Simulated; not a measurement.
All-electron atom: Cf+ in [Rn] 5f10 7s1.

All-electron calculation, Dirac Kohn-Sham, HCTH/407, spin-unpolarised, spherical densities, finite nucleus; open shells fill j = l - 1/2 first; Fermi nuclear charge, rms radius 5.84 fm (estimated from 0.836 A^(1/3) + 0.57 fm). Program: a radial shooting solver on a logarithmic mesh with Libxc functionals.

Energy parts (eV):
total: -900471.38
kinetic: 1142605.36
electron-nucleus: -2360681.55
Hartree: 332733.06
exchange-correlation: -15128.26

Orbitals (lengths in bohr, moments of r in powers of bohr; <r^-3> diverges for s and p1/2):
orbital  occ.  eigenvalue (eV)   <1/r>  <r^-3>
1s1/2       2        -135081.1   137.7       -
2s1/2       2        -25875.41   35.36       -
2p1/2       2        -25048.52   35.40       -
2p3/2       4        -19784.07   24.53   44580
3s1/2       2        -6669.494   12.77       -
3p1/2       2        -6282.857   12.70       -
3p3/2       4        -5049.255   9.811   11370
3d3/2       4        -4435.755   9.719    2040
3d5/2       6        -4194.651   9.176    1509
4s1/2       2        -1765.167   5.485       -
4p1/2       2        -1585.648   5.382       -
4p3/2       4        -1253.350   4.390    3112
4d3/2       4        -967.9100   4.218   531.7
4d5/2       6        -908.1466   4.027   381.6
4f5/2       6        -531.4595   3.785   98.06
4f7/2       8        -515.0486   3.713   90.95
5s1/2       2        -406.7807   2.481       -
5p1/2       2        -333.3213   2.371       -
5p3/2       4        -248.7058   1.993   787.7
5d3/2       4        -140.7123   1.774   114.4
5d5/2       6        -128.1151   1.697   80.59
5f5/2       6         -11.8755   1.161   10.42
5f7/2       4         -10.2303   1.122   9.280
6s1/2       2         -62.7266   1.031       -
6p1/2       2         -41.0826  0.9125       -
6p3/2       4         -28.0486  0.7464   112.1
7s1/2       1          -9.2958  0.3421       -

The highest occupied level is 7s1/2 at -9.296 eV. Summed over all electrons, <r^2> = 69.27 bohr^2, which gives a Langevin (diamagnetic) susceptibility term of -54.9 x 10^-6 cm^3/mol. For comparison, the ionisation energy in NIST's Atomic Spectra Database is 12.0 eV (semi-empirical). In exact Kohn-Sham theory the highest level is minus the ionisation energy, but local and semilocal functionals leave it too shallow, through self-interaction and a potential that decays too fast; potentials with the right tail come closer. The electron density at the nucleus is 1.027e+07 e/bohr^3.

Beside tabulated values, note that spin-unpolarised runs miss the spin-polarisation part of the exchange energy of open shells.

Time and hardware: the run behind this took 0.16 s of wall time on one thread (processor not recorded).
